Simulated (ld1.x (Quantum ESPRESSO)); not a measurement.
**PBE PAW dataset for holmium (Ho), scalar-relativistic all-electron reference.**

The input file (ld1.x (Quantum ESPRESSO) 7.5):

```
&input
   title='Ho', zed=67., rel=1, dft='PBE', iswitch=3,
   config='[Xe] 4f11 5d0 6s2 6p0',
   nld=4, rlderiv=4.00, eminld=-6.0, emaxld=5.0, deld=0.02
 /
 &inputp
   pseudotype=3, lpaw=.true., tm=.true., lloc=-2, rcloc=2.80,
   nlcc=.true., rcore=0.60,
   which_augfun='PSQ', rmatch_augfun_nc=.true.,
   file_pseudopw='Ho.UPF', file_wfcaegen='ae.wfc', file_wfcncgen='nc.wfc', file_beta='beta', file_chi='chi', file_wfcusgen='us.wfc'
 /
8
5S  1  0   2.00   0.00  1.65  2.10  0.0
6S  2  0   2.00   0.00  1.65  2.10  0.0
5P  2  1   6.00   0.00  2.25  2.75  0.0
6P  3  1   0.00   0.00  2.25  2.75  0.0
5D  3  2   0.00   0.00  2.75  3.70  0.0
5D  3  2   0.00   3.55  2.75  3.70  0.0
4F  4  3  11.00   0.00  0.95  1.05  0.0
4F  4  3   0.00   0.35  0.95  1.05  0.0
 &test
   configts(1)='4f11 5s2 5p6 5d0 6s2 6p0'
 /
```

Command:

```bash
ld1.x < Ho.in > Ho.out
```

Output (shortened: banner, matrices, multipoles, cross overlaps and the repeated all-electron block are left out):

```
Program LD1 v.7.5
     --------------------------- All-electron run ----------------------------

     Ho
     scalar relativistic calculation

     atomic number is 67.00
     dft =PBE   lsd =0 sic =0 latt =0  beta=0.20 tr2=1.0E-14
     Exchange-correlation= PBE
                           (   1   4   3   4   0   0   0)
     mesh =1265 r(mesh) =  99.01857 a.u. xmin = -7.00 dx = 0.01250
     1 Ry =  13.60569312 eV, c = 137.03599908

     n l     nl                  e(Ry)          e(Ha)          e(eV)
     1 0     1S 1( 2.00)     -4079.2450     -2039.6225    -55500.9551
     2 0     2S 1( 2.00)      -682.3114      -341.1557     -9283.3201
     2 1     2P 1( 6.00)      -604.4129      -302.2064     -8223.4560
     3 0     3S 1( 2.00)      -152.3901       -76.1951     -2073.3734
     3 1     3P 1( 6.00)      -128.5900       -64.2950     -1749.5567
     4 0     4S 1( 2.00)       -30.0998       -15.0499      -409.5280
     4 1     4P 1( 6.00)       -22.2694       -11.1347      -302.9907
     3 2     3D 1(10.00)       -98.4148       -49.2074     -1339.0017
     5 0     5S 1( 2.00)        -3.7025        -1.8513       -50.3753
     5 1     5P 1( 6.00)        -1.9011        -0.9505       -25.8656
     4 2     4D 1(10.00)       -11.6975        -5.8488      -159.1532
     4 3     4F 1(11.00)        -0.2309        -0.1155        -3.1421
     5 2     5D 1( 0.00)        -0.0766        -0.0383        -1.0416
     6 0     6S 1( 2.00)        -0.2784        -0.1392        -3.7880
     6 1     6P 1( 0.00)        -0.0843        -0.0421        -1.1463

     final scf error:  9.4E-15 reached in  24 iterations

     Etot =  -25232.704068 Ry,  -12616.352034 Ha, -343308.428208 eV

     Ekin =   27292.082600 Ry,   13646.041300 Ha,  371327.700542 eV
     Encl =  -61840.447780 Ry,  -30920.223890 Ha, -841382.155078 eV
     Eh   =    9856.161961 Ry,    4928.080980 Ha,  134099.915006 eV
     Exc  =    -540.500848 Ry,    -270.250424 Ha,   -7353.888677 eV

     normalization and overlap integrals

     s(1S/1S) =  1.000000  <r> =   0.0207  <r2> =    0.0006  r(max) =   0.0132
     s(2S/2S) =  1.000000  <r> =   0.0881  <r2> =    0.0092  r(max) =   0.0749
     s(2P/2P) =  1.000000  <r> =   0.0781  <r2> =    0.0074  r(max) =   0.0605
     s(3S/3S) =  1.000000  <r> =   0.2298  <r2> =    0.0604  r(max) =   0.2113
     s(3P/3P) =  1.000000  <r> =   0.2289  <r2> =    0.0607  r(max) =   0.2086
     s(4S/4S) =  1.000000  <r> =   0.5188  <r2> =    0.3038  r(max) =   0.4821
     s(4P/4P) =  1.000000  <r> =   0.5501  <r2> =    0.3443  r(max) =   0.5068
     s(3D/3D) =  1.000000  <r> =   0.2079  <r2> =    0.0507  r(max) =   0.1687
     s(5S/5S) =  1.000000  <r> =   1.2768  <r2> =    1.8375  r(max) =   1.1420
     s(5P/5P) =  1.000000  <r> =   1.5214  <r2> =    2.6430  r(max) =   1.2941
     s(4D/4D) =  1.000000  <r> =   0.5964  <r2> =    0.4131  r(max) =   0.5261
     s(4F/4F) =  1.000001  <r> =   0.8561  <r2> =    1.0316  r(max) =   0.5261
     s(5D/5D) =  1.000000  <r> =   3.5967  <r2> =   16.9538  r(max) =   2.1071
     s(6S/6S) =  1.000000  <r> =   4.0657  <r2> =   18.8738  r(max) =   3.4308
     s(6P/6P) =  1.000000  <r> =   5.9222  <r2> =   40.6555  r(max) =   4.7484

     ------------------------ End of All-electron run ------------------------

     --------------------- Generating PAW atomic setup --------------------

      Generating local potential from pseudized AE potential:
      Matching radius rcloc =   2.8000
      Enforcing V''(0)=0 (lloc=-2)

      Local pseudo, rcloc= 2.774 Estimated cut-off energy=     4.36 Ry

      Computing core charge for nlcc:

       r > 0.60 : true rho core
       r < 0.60 : rho core = a sin(br)/r    a=  89.45  b=   4.02

      Integrated core pseudo-charge :  21.02
      Wfc-us  5S rcutus= 2.107  Estimated cut-off energy=    12.47 Ry
      Wfc-us  6S rcutus= 2.107  Estimated cut-off energy=    25.19 Ry
      Wfc-us  5P rcutus= 2.774  Estimated cut-off energy=    11.32 Ry
      Wfc-us  6P rcutus= 2.774  Estimated cut-off energy=    21.23 Ry
      Wfc-us  5D rcutus= 3.745  Estimated cut-off energy=     8.12 Ry
      Wfc-us  5D rcutus= 3.745  Estimated cut-off energy=    12.98 Ry
      Wfc-us  4F rcutus= 1.046  Estimated cut-off energy=   143.80 Ry
      Wfc-us  4F rcutus= 1.046  Estimated cut-off energy=   148.07 Ry

     Required augmentation: PSQ   radius:    3.700000

     Q pseudized with Bessel functions
     Expected ecutrho=     764.8112 due to l1=  3   l2=  3

     Estimated PAW energy = -829.597169 Ryd

     ------------------- End of pseudopotential generation -------------------

     Computing logarithmic derivative in   4.01115
     Computing logarithmic derivative in   4.01115
     Computing the partial wave expansion
     R is outside the sphere for l=    0 j= 0.00
     R is outside the sphere for l=    0 j= 0.00
     R is outside the sphere for l=    1 j= 0.00
     R is outside the sphere for l=    1 j= 0.00
     R is outside the sphere for l=    2 j= 0.00
     R is outside the sphere for l=    2 j= 0.00
     R is outside the sphere for l=    3 j= 0.00
     R is outside the sphere for l=    3 j= 0.00

     ---------------------- Testing the pseudopotential ----------------------

     Ho
     scalar relativistic calculation

     atomic number is 67.00   valence charge is 21.00
     dft = SLA  PW   PBX  PBC   lsd =0 sic =0 latt =0  beta=0.20 tr2=1.0E-14
     mesh =1265 r(mesh) =  99.01857 xmin = -7.00 dx = 0.01250

     n l     nl             e AE (Ry)        e PS (Ry)    De AE-PS (Ry)
     4 3     4F   1(11.00)       -0.23094       -0.23111        0.00018
     1 0     5S   1( 2.00)       -3.70252       -3.70266        0.00015
     2 1     5P   1( 6.00)       -1.90109       -1.90122        0.00013
     3 2     5D   1( 0.00)       -0.07655       -0.07662        0.00007
     2 0     6S   1( 2.00)       -0.27842       -0.27847        0.00005
     3 1     6P   1( 0.00)       -0.08425       -0.08429        0.00004

     eps = 9.0E-15  iter =  8

     Etot =  -25232.704068 Ry,  -12616.352034 Ha, -343308.428208 eV
     Etotps =  -829.597183 Ry,    -414.798592 Ha,  -11287.244691 eV

     Ekin =     636.406683 Ry,     318.203342 Ha,    8658.754034 eV
     Encl =   -1251.870104 Ry,    -625.935052 Ha,  -17032.560470 eV
     Ehrt =     326.366795 Ry,     163.183398 Ha,    4440.446460 eV
     Ecxc =    -540.500557 Ry,    -270.250279 Ha,   -7353.884715 eV
     (Ecc =     -71.413414 Ry,     -35.706707 Ha,    -971.629002 eV)

     ---------------------- End of pseudopotential test ----------------------
```

Generation and configuration tests took about 1.6 s on one core of a shared server CPU.
